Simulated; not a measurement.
# Counterpoise correction, worked out

The pair of CO2 (SMILES O=C=O, atoms 1–3) and C2H6Se (SMILES C[Se]C, atoms 4–12), both closed shells, in one local arrangement (a lower one may exist), relaxed at PBE0-D4/def2-TZVP:

O1  (-0.998, 0.440, -2.186)
C2  (0.049, 0.502, -2.679)
O3  (1.074, 0.572, -3.207)
C4  (-0.074, -1.593, 0.632)
Se5  (1.220, -0.153, 0.504)
C6  (0.059, 1.257, 1.158)
H7  (-0.379, -1.735, 1.668)
H8  (0.415, -2.498, 0.274)
H9  (-0.939, -1.374, 0.006)
H10  (-0.813, 1.353, 0.511)
H11  (-0.248, 1.048, 2.182)
H12  (0.633, 2.182, 1.136)
(Å)

Basis: def2-TZVPPD; cores frozen in the correlated methods. Filled d shells of the heavier atoms are correlated. The def2 sets are not built for correlating such inner shells, so the correlated values are less sure here.

CCSD(T) total energies in eV:

| system | geometry | basis functions | energy |
| --- | --- | --- | --- |
| pair | pair | all | -72603.78990 |
| CO2 | as in the pair | all (partner as ghosts) | -5124.92710 |
| C2H6Se | as in the pair | all (partner as ghosts) | -67478.75638 |
| CO2 | as in the pair | its own | -5124.91289 |
| C2H6Se | as in the pair | its own | -67478.73314 |
| CO2 | free (PBE0-D4 minimum) | its own | -5124.91568 |
| C2H6Se | free (PBE0-D4 minimum) | its own | -67478.73296 |

Work out the interaction energy with and without the counterpoise correction, the superposition error, and the binding energy from the relaxed fragments.

Without correction: -72603.78990 − (-5124.91289) − (-67478.73314) = -0.14387 eV.
With correction (each fragment in the whole basis): -72603.78990 − (-5124.92710) − (-67478.75638) = -0.10642 eV = -2.45 kcal/mol.
The superposition error is the difference, 0.03745 eV, 26 % of the uncorrected value: each fragment borrows its partner's functions.
Deformation from the free shapes: 0.00279 eV for CO2 and -0.00018 eV for C2H6Se (a small negative value is possible, since the free shapes are minima of another method).
Binding energy from relaxed fragments: -0.10642 + 0.00279 + (-0.00018) = -0.10381 eV = -2.39 kcal/mol (electronic, without zero-point energy; negative means bound). For comparison, the corrected interaction energy by CCSD(T) at an estimated basis limit (MP2 extrapolated from triple and quadruple zeta, plus CCSD(T) − MP2 in triple zeta) is -0.127 eV; triple zeta with the correction binds less.

T1 diagnostic: at most 0.018.

For scale, one of the runs: CCSD(T)/def2-TZVPPD, 350 basis functions (an equivalent command: `dft run in.yaml --threads 2 --backend cuda`). Time: 15 s of wall clock on 2 CPU threads and a share of one NVIDIA H100; the host was shared. Peak host memory: 0.86 GiB.
